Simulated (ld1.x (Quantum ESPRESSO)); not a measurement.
Building the TM semilocal potential for tellurium (Te) (Wu–Cohen, scalar-relativistic).

Input for ld1.x (Quantum ESPRESSO) 7.5:

```
&input
   title='Te', zed=52., rel=1, dft='WC', iswitch=3,
   config='[Kr] 4d10 4f-2 5s1.75 5p4.25',
   nld=4, rlderiv=1.75, eminld=-5.0, emaxld=5.0, deld=0.02
 /
 &inputp
   pseudotype=1, tm=.true., lloc=3,
   nlcc=.true., new_core_ps=.true.,
   file_pseudopw='Te.pp', file_wfcaegen='ae.wfc', file_wfcncgen='nc.wfc'
 /
4
5S  1  0   1.75   0.00  1.35  1.35  0.0
5P  2  1   4.25   0.00  1.60  1.60  0.0
4D  3  2  10.00   0.00  0.30  0.30  0.0
4F  4  3  -2.00   0.45  1.55  1.55  0.0
 &test
   configts(1)='4d10 5s1.75 5p4.25'
 /
```

Command:

```bash
ld1.x < Te.in > Te.out
```

Resulting log (shortened: banner, matrices, multipoles, cross overlaps and the repeated all-electron block are left out):

```
[... start of the log left out ...]

     Message from routine run_pseudo:
     Warning: convergence not achieved
     Computing logarithmic derivative in   1.74199
     Computing the partial wave expansion
     R is outside the sphere for l=    0 j= 0.00
     R is outside the sphere for l=    1 j= 0.00
     R is outside the sphere for l=    2 j= 0.00
       no projector for channel:   3

     ---------------------- Testing the pseudopotential ----------------------

     Te
     scalar relativistic calculation

     atomic number is 52.00   valence charge is 16.00
     dft =WC   lsd =0 sic =0 latt =0  beta=0.20 tr2=1.0E-14
     mesh =1245 r(mesh) =  99.36066 xmin = -7.00 dx = 0.01250

     n l     nl             e AE (Ry)        e PS (Ry)    De AE-PS (Ry)
     3 2     4D   1(10.00)       -3.08110       -3.08110        0.00000
     1 0     5S   1( 1.75)       -1.12855       -0.00914       -1.11941  !
     2 1     5P   1( 4.25)       -0.44903       -0.13167       -0.31736  !

     eps = 1.6E+00  iter =201

     Etot =  -13587.249239 Ry,   -6793.624619 Ha, -184863.943527 eV
     Etotps =   -76.359921 Ry,     -38.179960 Ha,   -1038.929649 eV

     Ekin =     -31.386605 Ry,     -15.693303 Ha,    -427.036522 eV
     Encl =       0.000000 Ry,       0.000000 Ha,       0.000000 eV
     Ehrt =       0.000000 Ry,       0.000000 Ha,       0.000000 eV
     Ecxc =     -44.973315 Ry,     -22.486658 Ha,    -611.893128 eV
     (Ecc =     -44.973315 Ry,     -22.486658 Ha,    -611.893128 eV)

     ---------------------- End of pseudopotential test ----------------------
```

The run took about 2.1 s on one core of a shared server CPU.
